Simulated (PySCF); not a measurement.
# [Tl(NC)2]−: from a saddle point downhill

PySCF 2.14.0, RKS B3LYP, Tl def2-SVP with ECP60, N def2-SVP, C def2-SVP; non-relativistic Hamiltonian with scalar-relativistic core potentials where named; density fitting; no spin-orbit coupling. Relaxed within the symmetry of its start, the geometry (D∞h) is

```xyz
5

Tl    0.0000    0.0000    0.0000
N     0.0000    0.0000    2.6608
C     0.0000    0.0000    3.8411
N     0.0000    0.0000   -2.6608
C     0.0000    0.0000   -3.8411
```

and its lowest harmonic modes are -99, -99, -48, -48, -23, -23 cm⁻¹ (negative: unstable). It was moved along the lowest mode and relaxed again, within the group C2v that the move left.

Where does it end, and how much lower?

In C2v, 0.560 eV lower, after 31 steps:
```xyz
5

Tl    1.3562   -0.0944    0.0000
N    -0.2310    0.0161    1.8394
C    -0.6283    0.0437    2.9498
N    -0.2310    0.0161   -1.8394
C    -0.6283    0.0437   -2.9498
```

How do the contacts change?


```tsv
contact	saddle (Å)	end (Å)
Tl1–N2 (NC)	2.661	2.432
Tl1–N4 (NC)	2.661	2.432
```


Is the end a minimum?

Yes, as far as the noise of the softest modes lets one tell (those above −25 cm⁻¹ count as noise); lowest modes 53, 76, 84, 98, 138, 251 cm⁻¹.

State: singlet.

Run times: 4 timed runs behind this (inputs of 5 atoms) took 9.4 to 55 s of wall time each, on 2 threads of Arm Neoverse V1. The hosts were shared with other jobs.
